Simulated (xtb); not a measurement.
C3H9SeSi, charge -1, singlet, at a GFN2-xTB geometry (a state made from the parent by changing its charge). Base run: GFN1-xTB (xtb).

Here is a job for xtb.
```
$ xtb mol.xyz --gfn 1 --chrg -1 --uhf 0 --json

# file mol.xyz
14

C     -0.77180922     1.32235238    -1.69682525
Si    -0.17134607    -0.17478338    -0.66996547
C      1.29729899    -0.92123172    -1.64069152
C     -1.57418854    -1.47085701    -0.76290977
Se     0.35722148     0.36438758     1.39674088
H     -1.02854891     1.03855189    -2.71440019
H     -1.64817593     1.76962183    -1.23853508
H     -0.00077427     2.08494746    -1.74212742
H      1.66046526    -1.81801787    -1.14877354
H      1.01906987    -1.18173069    -2.65884947
H      2.12079845    -0.21552517    -1.68457037
H     -1.82259483    -1.72564766    -1.79018422
H     -2.47090046    -1.09441245    -0.28093915
H     -1.28383199    -2.38157951    -0.24873466
```

Each row names what was changed in the base input (with any setting that the change needs).

```tsv
change	ΔE vs base (eV)	SCF cycles	outcome
base	0.00	10	converged
charge = -2; multiplicity = 2	-	-	not converged
charge = 0; multiplicity = 4	14.35	17	converged
charge = -1; multiplicity = 3	6.04	18	converged
charge = 0; multiplicity = 2	7.35	13	converged
charge = -1; multiplicity = 5	-	-	not converged
charge = 1; multiplicity = 1	20.96	16	converged
```

All states are at the same geometry, so the differences are vertical. In GFN-xTB differences between charges lack an empirical shift and aren't ionisation energies, and spin states lack spin polarisation.
